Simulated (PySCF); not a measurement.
# Two-component Hartree-Fock for Am⁹⁰⁺ (americium, charge +90)

Start: [He] 2s2 2p1; 2p1/2 filled at m_j = +1/2. Calculated with PySCF 2.14 in an uncontracted even-tempered set (16 s from 94 bohr⁻², ratio 2.4; 14 p from 120 bohr⁻², ratio 2.4; 5 d from 390 bohr⁻², ratio 2.6; 4 f from 580 bohr⁻², ratio 2.6): generalised Hartree-Fock with the X2C-1e Hamiltonian and a Gaussian nucleus; one run each with spin-orbit coupling (SO) switched off, then screened by Boettger's factors.

```csv
spinor shell,electrons,"ε, spin-free (eV)","ε, screened SO (eV)",weight of nominal j (screened SO),"rms radius, screened SO (bohr)"
1s1/2,2,-138213.9,-138107.5,1.000,0.0145
2s1/2,2,-34688.7,-34655.5,1.000,0.0570
2p1/2,1,-30739.0,-34335.7,1.000,0.0472
```

```
   quantity     spin-free   screened SO
E (hartree)  -14118.07349  -14250.23818
        M_J           1/2           1/2
       ⟨J²⟩         0.750         0.750
       ⟨L²⟩         2.000         2.000
       ⟨S²⟩         0.750         0.750
```

Each row is a mean over spinors that exchange with the open shell spreads.

Breit and QED terms are absent; they matter most for the inner s and p1/2 levels.

Densities and radii are taken from the X2C orbitals without a picture-change correction, which distorts them close to the nucleus.

Without spin-orbit coupling the j labels of p, d and f shells carry no meaning; the spin-free column gives the mean over the occupied spinors of each nl shell.
